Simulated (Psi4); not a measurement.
C$_{3}$H$_{10}$OSi, trimethylsilanol, as a neutral singlet held at the GFN2-xTB geometry of its anion. Two of the Si–C bonds lie nearly in line there, far from the neutral molecule's own tetrahedral shape.

Psi4 was given this input:
```
memory 2 GB

molecule {
0 1
  C     0.25810500    1.61005659   -1.27897079
  Si   -0.12363230   -0.09155022   -0.29900619
  C    -0.73203227   -1.88819897    0.47322274
  C     1.69252362   -0.29976757    0.36371436
  O    -1.09534832    0.79712445    0.79603221
  H     0.96028164    1.45565335   -2.09936028
  H     0.69243198    2.35867756   -0.61303408
  H    -0.64626722    2.04413102   -1.70290150
  H    -0.51617590   -1.96135055    1.54630561
  H    -0.23942836   -2.73445673   -0.00574898
  H    -1.80812858   -2.03778082    0.35411092
  H     2.42167298    0.09159140   -0.34512197
  H     1.84613086    0.23840435    1.30320670
  H     1.95014350   -1.34242788    0.54781154
  H    -1.47860015    0.25972567    1.48476329
}

set basis sto-3g

energy('mp2')
print_variables()
```

### Question
What does this run give for the MP2 correlation energy, total energy, nuclear repulsion energy, number of basis functions?

### Answer

```yaml
MP2 correlation energy: -0.2486 Eh
total_energy: -477.690314 Ha
nuclear_repulsion_energy: 244.6186 Eh
number_of_basis_functions: 39
```
